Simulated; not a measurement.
The gradient vanishes at this geometry of [AsH4]−.

```xyz
5

As    -0.3673     0.0000    -0.3520
H     -0.4028     0.0000     1.1814
H      1.1632     0.0000    -0.4527
H     -0.1966     1.8653    -0.1884
H     -0.1966    -1.8653    -0.1884
```
Charge -1, spin multiplicity 1.

Problem. Is this stationary point a minimum or a saddle point for PBE/def2-TZVPD, restricted as run? Give the evidence from the Hessian.

Solution. Minimum. Modes (cm⁻¹): 620, 680, 719, 854, 886, 893, 1193, 2089, 2119.
